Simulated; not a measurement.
Results of a calculation; reference values are marked as such.
The nobelium ion No+, configuration [Rn] 5f14 7s(up 0.75, down 0.25) (fractional occupations, a model configuration). Level of theory: scalar-relativistic Kohn-Sham, PBE, spin-polarised, spherical densities, finite nucleus; Fermi nuclear charge, rms radius 5.9 fm (estimated from 0.836 A^(1/3) + 0.57 fm) (a radial shooting solver on a logarithmic mesh with Libxc functionals).

Normalised radial functions P(r) = r R(r), r in bohr:

r,6s down,6p up,5f down
0.002839,0.1476,0.0163,0.0000
0.003879,0.1534,0.0259,0.0000
0.005341,0.1457,0.0409,0.0000
0.007356,0.1162,0.0631,0.0001
0.01013,0.0576,0.0934,0.0003
0.01384,-0.0289,0.1291,0.0008
0.01906,-0.1334,0.1634,0.0026
0.02625,-0.2131,0.1759,0.0074
0.03614,-0.2020,0.1356,0.0206
0.04938,-0.0544,0.0226,0.0516
0.068,0.1883,-0.1428,0.1200
0.09364,0.3112,-0.2403,0.2446
0.129,0.0858,-0.1159,0.4170
0.1762,-0.3268,0.1867,0.5521
0.2426,-0.3571,0.3258,0.4951
0.3341,0.2325,-0.0092,0.1123
0.4601,0.6106,-0.4506,-0.4908
0.6286,0.0418,-0.3095,-0.9566
0.8657,-0.8625,0.3826,-1.0414
1.192,-1.0781,0.8955,-0.8081
1.642,-0.6613,0.8516,-0.4953
2.243,-0.2364,0.5029,-0.2551
3.089,-0.0447,0.1867,-0.1070
4.253,-0.0039,0.0406,-0.0353
5.858,-0.0001,0.0044,-0.0081
8.002,0.0000,0.0002,-0.0011
11.02,0.0000,0.0000,-0.0001

6s down: eigenvalue -70.684 eV, 5 radial nodes at r = 0.0126, 0.0533, 0.138, 0.300, 0.637 bohr, <r> = 1.21 bohr, 90 % of the charge inside 1.72 bohr. 6p up: eigenvalue -32.704 eV, 4 radial nodes at r = 0.0517, 0.147, 0.332, 0.735 bohr, <r> = 1.56 bohr, 90 % of the charge inside 2.28 bohr. 5f down: eigenvalue -12.817 eV, 1 radial node at r = 0.356 bohr, <r> = 1.05 bohr, 90 % of the charge inside 1.70 bohr.

Run time: the calculation behind this took 0.55 s (wall time) on one thread of Intel Xeon Platinum 8259CL. The host was shared with other jobs, which can slow a run.
